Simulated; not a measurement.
Total energies of CH$_{2}$AsNO (`C1=N[AsH]O1`).

Cartesian coordinates in Å:
```
C -0.376 0.057 0.778
N 0.897 0.164 0.698
As 0.755 -0.685 -0.980
O -0.989 -0.472 -0.297
H -1.001 0.344 1.625
H 0.714 0.592 -1.825
```

The species carries charge 0 and has multiplicity 1. Correlated methods include outer-core shells of As, which these sets cover unevenly. Scalar relativity is left out up to krypton. All single points use the PBE0-D4/def2-TZVP geometry. Basis def2-TZVPP, the Gaussian-basis code of the program.

RPA on PBE orbitals: Hartree–Fock energy of these orbitals -2402.50524 Eh, correlation -1.29974 Eh (frozen core).

```
functional  energy without D4 (Eh)  D4 term (kJ/mol)
       PBE             -2404.67506             -12.5
    r2SCAN             -2405.09557              -2.7
    B97M-V             -2404.74993                 –
   r2SCANh             -2405.07679              -2.9
     BHLYP             -2405.07524             -15.5
 CAM-B3LYP             -2405.24422             -10.4
   LC-ωPBE             -2404.77507                 –
   ωB97X-V             -2404.92983                 –
   ωB97M-V             -2405.01831                 –
  PBE-QIDH             -2404.38072                 –
```

Question: Give the same for LDA (SPW92), revPBE, BLYP, PBE0, B3LYP, r2SCAN0, HSE06 (plane-wave form), B2PLYP. (Estimate.)

Answer: the program gave:
| functional | energy without D4 (Eh) | D4 term (kJ/mol) |
| --- | --- | --- |
| LDA (SPW92) | -2400.58557 | – |
| revPBE | -2404.97085 | -41.6 |
| BLYP | -2405.20967 | -28.6 |
| PBE0 | -2404.73164 | -10.3 |
| B3LYP | -2405.23197 | -20.5 |
| r2SCAN0 | -2405.05020 | -3.2 |
| HSE06 (plane-wave form) | -2404.72577 | -9.5 |
| B2PLYP | -2404.70044 | – |

B3LYP takes the VWN-RPA correlation (the form of Gaussian; ORCA's B3LYP/G). HSE06 is the plane-wave form, built on full-range PBE exchange. The double hybrids freeze the cores in their second-order part.

LC-ωPBE has ω = 0.4 bohr⁻¹.

Wall times of runs on this molecule (6 atoms): LC-wPBE/def2-TZVPP single point, 1.9 s; PBE0-D4/def2-TZVPP single point, 2.2 s; wB97X-V/def2-TZVPP single point, 6.5 s; wB97M-V/def2-TZVPP single point, 8.5 s; PBE0-D4/def2-TZVP relaxation, 25 s; PBE0-D4/def2-TZVP vibrational analysis, 69 s. They ran on 2 threads of Arm Neoverse V2. The hosts were shared, and the program was a development build.
